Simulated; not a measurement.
Someone proposes this structure and relaxes it. ZnCl2 (intended: bonds Zn1–Cl2, Zn1–Cl3), all coordinates scaled by 0.88.

```xyz
3

Zn     0.0000     0.0000     0.0000
Cl     1.3367     0.3323    -1.2816
Cl    -1.3367    -0.3323     1.2816
```
Charge 0, spin multiplicity 3.

**Question.** Describe the outcome of relaxing it with PBE0/def2-TZVP, unrestricted.

**Answer.** After 5 energy evaluations the energy has fallen by 73.4 kcal/mol and the intended bonds are there. The end point (D∞h): saddle of order 3, 212i, 72i, 69i cm⁻¹. The lowest imaginary mode moves mainly Zn1, Cl2, Cl3. The symmetry of the start probably held the run here.
Displaced along the imaginary mode, the structure relaxes by a further 9.75 kcal/mol and now it ends as separated ClZn + Cl (closest contact Zn1···Cl3 4.4 Å). No longer counted as bonds: Zn1–Cl3 (2.46 → 4.41 Å). The end point (C∞v): the pieces come to rest in a loose contact on a very flat surface.

Final geometry:
```xyz
3

Zn     0.4930     0.1226    -0.4727
Cl     2.0286     0.5043    -1.9450
Cl    -2.6416    -0.6567     2.5327
```

Another start of this set ends 18.4 kcal/mol lower at this level (the intended bonds Zn1–Cl2, Zn1–Cl3, but bent to an acute Cl–Zn–Cl angle; C2v). At the end point <S²> = 2.01. The multiplicity was held at 3, an excited state: the ground state of ZnCl2 is a linear closed-shell singlet, which was not run here. At the end point: Which piece holds the spin is not read from the run. At the end point: Distances between the pieces and their soft modes are only loosely converged. Bonds are judged by distance (1.2 times the sum of covalent radii, 1.32 for bridging hydrogen, 1.5 where pieces are held stiffly; atoms across a flat four-ring of two O, N, S or halogen bridges, and doubly bridged s-block atoms, are not joined).
